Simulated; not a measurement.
`OC(F)(Cl)O[SiH3]` + H₂ → `OC(Cl)O[SiH3]` + H–F  (hydrogenolysis of a C–F bond)

Program: an electronic-structure code. Geometries: PBE0-D4/def2-TZVP. ΔE: electronic, gas phase. CCSD(T)/CBS adds triple-zeta CCSD(T) − MP2 to the extrapolated MP2 energy (def2 sets, frozen cores). This one scheme is used for every species. DFT in def2-TZVPP. HSE06 is defined as in plane-wave codes. Each species was taken in one conformer, which may not be the lowest.

(1) Is it downhill or uphill in electronic energy at CCSD(T)/CBS, and by how much? (An estimate is asked.)

(2) What do these levels give: revPBE-D4, BLYP-D4, r2SCAN-D4, r2SCANh-D4, HSE06-D4, BHLYP-D4, PBE-QIDH, BLYP, r2SCAN, r2SCAN0, HSE06, HF/CBS(def2)? (An estimate is asked.)

Largest T1 diagnostic among the species: 0.012.

Results:

(1) Computed: Downhill: ΔE = -16.1 kcal/mol.

(2) The program gave: revPBE-D4 -12.8, BLYP-D4 -13.0, r2SCAN-D4 -11.2, r2SCANh-D4 -11.8, HSE06-D4 -14.1, BHLYP-D4 -14.2, PBE-QIDH -15.1, BLYP -14.4, r2SCAN -11.3, r2SCAN0 -12.9, HSE06 -14.6, HF/CBS(def2) -15.9 kcal/mol.

From PBE to PBE0 (25 % exact exchange), in def2-TZVPP and without D4, ΔE moves by −1.0 kcal/mol. The D4 term adds +1.1 kcal/mol with B3LYP and +0.6 kcal/mol with PBE0; it sums over pairs of atoms, weighted by their polarisabilities, and B3LYP, whose exchange is more repulsive, gets the larger term.

B3LYP here is the variant with VWN-RPA as its local correlation; programs differ in this.

Wall times of runs on species here (2 to 10 atoms): BLYP-D4/def2-TZVPP single point (4 runs), 0.1 to 2 s each; PBE0-D4/def2-TZVPP single point (4 runs), 0.05 to 3 s each; r2SCANh-D4/def2-TZVPP single point (4 runs), 0.2 to 5.5 s each; CCSD(T)/def2-TZVPP single point (4 runs), 0.1 s to 2.5 min each. They ran on 2 to 4 threads of AMD EPYC 9R45 or Arm Neoverse V1 (where recorded). Some hosts were shared, so the times are rough. The program was a development build.
